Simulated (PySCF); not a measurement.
**Electronic structure of Ds⁹¹⁺ (darmstadtium, charge +91) at the PBE0 level**

Configuration: [Ar] 3d1, 2D determinant. Computed with PySCF 2.14 in an even-tempered Gaussian basis (16 s from 37 bohr⁻², ratio 2.5; 13 p from 48 bohr⁻², ratio 2.5; 7 d from 48 bohr⁻², ratio 2.5; 4 f from 170 bohr⁻², ratio 2.7; 3 g from 250 bohr⁻², ratio 2.7), with the spin-free X2C one-electron Hamiltonian (Gaussian nucleus).

- Total energy: -33407.47 hartree
- One-electron energy: -35873.16 hartree
- Hartree (Coulomb) energy: 2818.31 hartree
- Exchange-correlation energy: -352.62 hartree
- ⟨S²⟩: 0.7500
- ⟨L²⟩: 6.000
- Sum of ⟨r⟩: 1.327 bohr
- Sum of ⟨r²⟩: 0.1419 bohr²
- Traceless quadrupole moment −½Σ⟨3z² − r²⟩ along its main axis: 0.00336 e·bohr²
- Time after the integrals: 2.5 s of wall time on 1 thread of Intel(R) Xeon(R) 6975P-C (shared host)

```
shell  electrons  mean orbital energy (eV)  spread (eV)  rms radius, mean of both spins (bohr)
 1s α          1                 -191074.8            0                                 0.0112
 1s β          1                 -191074.7            0                                 0.0112
 2s α          1                  -45484.5            0                                 0.0456
 2s β          1                  -45476.0            0                                 0.0456
 2p α          3                  -37165.5        5.195                                 0.0456
 2p β          3                  -37156.5       15.166                                 0.0456
 3s α          1                  -17623.7            0                                  0.114
 3s β          1                  -17610.3            0                                  0.114
 3p α          3                  -15282.0        4.029                                  0.121
 3p β          3                  -15268.6       18.351                                  0.121
 3d α          1                  -13847.3            0                                  0.110
```

Spin-orbit coupling, absent here, splits the open shell strongly.

Densities and radii are taken from the X2C orbitals without a picture-change correction, which distorts them close to the nucleus.
